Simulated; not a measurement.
Reactions of AlFH2S (`[F][AlH][SH]`).

Program: an electronic-structure code. Geometries: PBE0-D4/def2-TZVP. ΔE: electronic, gas phase. CCSD(T)/CBS is the MP2 limit (def2-TZVPP, def2-QZVPP) plus CCSD(T) − MP2 in def2-TZVPP, frozen cores. This one scheme is used for every species. For Br, Ga, Ge outer-core shells are correlated without core-valence functions, which leaves a few kJ/mol of doubt a bond. Scalar relativity is left out up to krypton. Each species was taken in one conformer, which may not be the lowest. Close contacts that the SMILES don't draw, and that count in the energies: Al···F 1.96 Å in `FC[S][AlH][F]`.

Task: Order these by ΔE at CCSD(T)/CBS, lowest first. (Estimate.)
A. `[F][AlH][SH]` + `C=C[O][GaH2]` → `C=C[O][AlH][F]` + `[SH][GaH2]`
B. `[F][AlH][SH]` + `BCOC#N` → `BC[O][Al]([F])[SH]` + `C#N`
C. `[F][AlH][SH]` + `CCC` → `C[CH](C)[AlH][SH]` + H–F
D. `[F][AlH][SH]` + `[SiH3]OC([SiH3])S` → `[F][Al]([SH])[O][SiH3]` + `[SiH3]CS`
E. `[F][AlH][SH]` + `[CH3][AlH][S]CF` → `FC[S][AlH][F]` + `[CH3][AlH][SH]`
F. `[F][AlH][SH]` + `CCCCC` → `C[CH2][AlH][SH]` + `CCCF`
G. `[F][AlH][SH]` + `[CH3][GeH]([CH3])[Br]` → `[F][Al]([SH])[Br]` + `[CH3][GeH2][CH3]`
H. `[F][AlH][SH]` + `N[SiH3]` → `[F][AlH][NH][SiH3]` + H₂S

Result: D (-2.56 eV), B (-2.11 eV), G (-0.63 eV), A (-0.52 eV), E (-0.21 eV), H (+0.07 eV), C (+2.11 eV), F (+2.44 eV).

Largest T1 diagnostic: 0.015, for `C=C[O][GaH2]`.

Wall-clock times of runs on species here (2 to 17 atoms): PBE0-D4/def2-TZVPP single point (25 runs), 0.15 to 30 s each on 2 to 4 threads, plus one NVIDIA H100 GPU for one of the runs; PBE0-D4/def2-TZVP vibrational analysis (19 runs), 1.2 s to 6.4 min each on 2 to 4 threads. They ran on various AMD EPYC, Arm Neoverse and Intel Xeon processors (where recorded). Some hosts and some GPUs were shared, and the program was a development build.
